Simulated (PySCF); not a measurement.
Gas-phase reaction: 2 TaCl4NH2 + 2 NH2 → 2 TaCl3NH + 2 NH3 + Cl2

Method: PySCF energies plus ideal-gas RRHO corrections (1 bar). † marks an energy on the PBE0/def2-TZVP geometry and frequencies. MP2 and CCSD(T) freeze the core. Open shells (unrestricted): NH2 (multiplicity 2); the rest are closed-shell singlets. Ta: scalar-relativistic def2 core potential, no spin-orbit coupling. TaCl4NH2, TaCl3NH: computed as isolated molecules; such fragments, hydroxides, amides, oligomers or adducts are transient or little studied in the gas. MP2 isn't extrapolated to the basis-set limit; its ΔH°(298 K) is -67.3 kJ in def2-SVP and -87.2 kJ in def2-TZVPP. CCSD(T) isn't extrapolated to the basis-set limit. The harmonic model lacks anharmonicity and excited electronic states, which grow with temperature; levels with a mode under 35 cm⁻¹ are left out. Soft modes under 120 cm⁻¹ make the harmonic entropy rough for TaCl4NH2, TaCl3NH.

```
level               ΔE electronic, kJ  ΔH°(298 K), kJ  ΔS°(298 K), J/K  ΔG°(1200 K), kJ
------------------  -----------------  --------------  ---------------  ---------------
BLYP/def2-TZVP†                   -86             -74              131             -214
CCSD(T)/def2-SVP†                 -25             -13              131             -153
HF/def2-TZVP†                     108             120              131              -20
M06-2X/def2-TZVP†                 -47             -36              131             -175
MP2/def2-TZVPP†                   -99             -87              131             -227
PBE/def2-TZVP†                    -69             -58              131             -198
r2SCAN/def2-TZVP†                  10              21              131             -118
LDA/def2-TZVP†                    -71             -60              131             -200
ωB97M-V/def2-TZVP†                -38             -26              131             -166
```
ΔH° is lowest at MP2/def2-TZVPP† and highest at HF/def2-TZVP†. No reference value is set beside these.
